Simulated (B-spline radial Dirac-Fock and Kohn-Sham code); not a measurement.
**Satellites and hypersatellites of the K lines of At⁵⁺**

System: At⁵⁺, configuration 1s2 2s2 2p6 3s2 3p6 3d10 4s2 4p6 4d10 4f14 5s2 5p6 5d10 6s2, inside a Watson sphere of charge -5 and radius 3 Å (a model of the Madelung potential; inside it an electron's potential energy is raised by 24.0 eV).

Input file task.json (cfg lists n, l and occupation; rrms is the nuclear radius in fm):

```json
{"items": [{
  "Z": 85,
  "q": 5,
  "cfg": [[1, 0, 2], [2, 0, 2], [2, 1, 6], [3, 0, 2], [3, 1, 6], [3, 2, 10], [4, 0, 2], [4, 1, 6], [4, 2, 10], [4, 3, 14], [5, 0, 2], [5, 1, 6], [5, 2, 10], [6, 0, 2]],
  "A": 210,
  "rrms": 5.5391,
  "watson": [-5, 3.0],
  "do": ["binding", "quiet", "double"]
}]}
```

Launch: `python xray_run.py task.json out`

These are calculated numbers from a radial finite-basis atomic code; the model is ΔSCF Dirac-Fock with Breit, self-energy and vacuum polarisation, finite nucleus, configuration average. Each two-hole energy is an average over J within one jj subconfiguration, not an observable level; in light atoms, where LS coupling holds, the j-resolved values are not observed lines, and for a K spectator the Kα1 hypersatellite is nearly forbidden. Electron correlation is not included.

Lines without a spectator: Kα2 (K-L2) 78942.8 eV, Kα1 (K-L3) 81512.8 eV, Kβ3 (K-M2) 91719.0 eV, Kβ1 (K-M3) 92304.1 eV. Shifts in eV with one spectator hole (a dash: not computed, or left out as unreliable):

| spectator hole | Kα2 | Kα1 | Kβ3 | Kβ1 |
| --- | --- | --- | --- | --- |
| K (1s) | +1221.9 | +1348.5 | +1592.0 | +1622.1 |
| L2 (2p1/2) | +165.5 | +232.7 | – | +417.5 |
| L3 (2p3/2) | +106.1 | +123.7 | +282.2 | – |
| M2 (3p1/2) | – | +38.8 | +69.1 | +82.5 |
| M3 (3p3/2) | +17.29 | – | +52.3 | +54.2 |
| M4 (3d3/2) | +5.38 | +2.34 | – | – |
| M5 (3d5/2) | -0.74 | +4.29 | – | – |
